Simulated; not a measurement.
Two structures of C2H9BS, closed shell, reached by relaxing down either side of one saddle point (PBE0-D4/def2-TZVP). Energies are electronic, without zero-point energy. Computed with an electronic-structure code (basis: def2-TZVPP and def2-QZVPP); correlated methods freeze the cores. Extrapolation: Hartree–Fock as exp(−7.88 √X), correlation as X^−2.97. First:

```json
{"atom": "B1", "x (Å)": "0.1304", "y (Å)": "-0.3804", "z (Å)": "0.0860"}
{"atom": "H2", "x (Å)": "0.0027", "y (Å)": "-1.4837", "z (Å)": "0.5708"}
{"atom": "C3", "x (Å)": "0.0850", "y (Å)": "-0.3179", "z (Å)": "-1.5113"}
{"atom": "C4", "x (Å)": "1.1712", "y (Å)": "0.5829", "z (Å)": "0.8254"}
{"atom": "H5", "x (Å)": "-1.8084", "y (Å)": "0.1423", "z (Å)": "1.9224"}
{"atom": "S6", "x (Å)": "-1.7364", "y (Å)": "0.4780", "z (Å)": "0.6230"}
{"atom": "H7", "x (Å)": "0.0328", "y (Å)": "0.7011", "z (Å)": "-1.9114"}
{"atom": "H8", "x (Å)": "1.0216", "y (Å)": "-0.7482", "z (Å)": "-1.8859"}
{"atom": "H9", "x (Å)": "-0.7208", "y (Å)": "-0.9019", "z (Å)": "-1.9680"}
{"atom": "H10", "x (Å)": "1.0842", "y (Å)": "0.5962", "z (Å)": "1.9168"}
{"atom": "H11", "x (Å)": "2.1793", "y (Å)": "0.2114", "z (Å)": "0.6059"}
{"atom": "H12", "x (Å)": "1.1412", "y (Å)": "1.6195", "z (Å)": "0.4709"}
{"atom": "H13", "x (Å)": "-2.5827", "y (Å)": "-0.4992", "z (Å)": "0.2555"}
```

Second:

```
13
angstrom
B -0.2189 0.5310 -0.0098
H 0.0753 -2.7782 1.2295
C -0.1315 -0.0923 -1.4441
C 1.0681 0.9849 0.7620
H -0.4094 -2.2251 1.3606
S -1.7854 0.7774 0.8351
H 0.0908 0.7130 -2.1562
H 0.7053 -0.7939 -1.5192
H -1.0381 -0.5923 -1.7891
H 0.8852 1.5461 1.6799
H 1.6491 0.0929 1.0272
H 1.7193 1.5805 0.1136
H -2.6096 0.2559 -0.0895
```

Problem. Which bonds change from the first to the second?

Solution. C₂H₇B ([CH3][BH][CH3]) + H₂S → C₂H₇BS ([CH3][B]([CH3])[SH]) + H₂; bonds formed: H2–H5; dative contacts that become bonds: B1–S6; bonds broken: B1–H2, H5–S6.

Problem. Give the saddle point's structure and its height above each. (To be estimated.)

Solution. Computed: 0.687 eV above the first and 1.327 eV above the second (CCSD(T) at an estimated basis limit (MP2 extrapolated from triple and quadruple zeta, plus CCSD(T) − MP2 in triple zeta)).
B1  (0.029, -0.188, 0.168)
H2  (-0.078, -1.326, 0.769)
C3  (-0.054, -0.400, -1.397)
C4  (1.175, 0.650, 0.873)
H5  (-0.983, -0.713, 1.036)
S6  (-1.770, 0.646, 0.874)
H7  (-0.118, 0.564, -1.910)
H8  (0.853, -0.898, -1.757)
H9  (-0.904, -1.007, -1.721)
H10  (1.055, 0.750, 1.956)
H11  (2.146, 0.176, 0.699)
H12  (1.225, 1.659, 0.453)
H13  (-2.576, 0.087, -0.043)
(Å)

The T1 diagnostic stays at or below 0.012.

Labels in which every atom is bracketed show which atoms are joined, not bond orders.

For scale, one of the runs: CCSD(T)/def2-TZVPP, 261 basis functions, launched by `dft run in.yaml --threads 4 --pin off --events-out ev --progress --plain --max-ram 9574MiB`. Hardware: 4 CPU threads of an Arm Neoverse V2, shared host. Wall time 95 s; peak host memory 6.2 GiB.
